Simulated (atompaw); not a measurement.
## Ag: PAW (atompaw) pseudisation with LDA (PW92), scalar-relativistic reference atom.

Ag (Z = 47), PAW, made with atompaw 4.2.0.5 (LDA (PW92), scalar-relativistic). Core [Kr], reference 4d10 5s1 5p0. Waves: 5s (bound): rc 2.85 bohr; 5s channel at 0.05 Ry: rc 2.85 bohr; 5p (bound, empty): rc 2.85 bohr; 5p channel at 0.45 Ry: rc 2.85 bohr; 4d (bound): rc 2.85 bohr; 4d channel at 0.3 Ry: rc 1.60 bohr. Local part: bessel scheme, radius 2.60 bohr. Core correction: smooth core density matched at 2.45 bohr. Augmentation charge: sinc compensation charge, radius 2.60 bohr; PAW radius 2.85 bohr; waves and projectors: custom polynom gramschmidtortho.

All-electron outer shells of the reference configuration (LDA (PW92), scalar-relativistic, ld1.x):

```tsv
shell	level (eV)	outermost node (bohr)	outermost maximum (bohr)
4s	-95.08	0.44	0.82
4p	-58.67	0.44	0.87
4d	-7.66	0.43	1.04
5s	-4.71	1.11	2.49
5p	-0.84	1.25	3.67
```

(1) Estimate the cutoffs (Ry, on a coarse ladder) from which the occupation-weighted sum of valence levels, in a spherical-Bessel basis at the reference potential, stays within 10 and 1 mRy of its value at 400 Ry.

(2) Does the potential have ghost states?

(3) Is the overlap operator S = 1 + Σ q|β⟩⟨β| positive definite (Bessel basis up to 400 Ry)?

(4) Which valence shell sets the plane-wave cutoff?

Answers

(1) 12 Ry and 21 Ry.

(2) No extra level below or beside the all-electron valence levels (s, p, d, f tested).

(3) Yes: its lowest eigenvalue is 0.34 (d channel).

(4) 4d: its level needs 12 Ry to come within 1 mRy, against 6 Ry for 5s.

The atompaw run behind this took 4.4 s on one thread (processor not recorded).
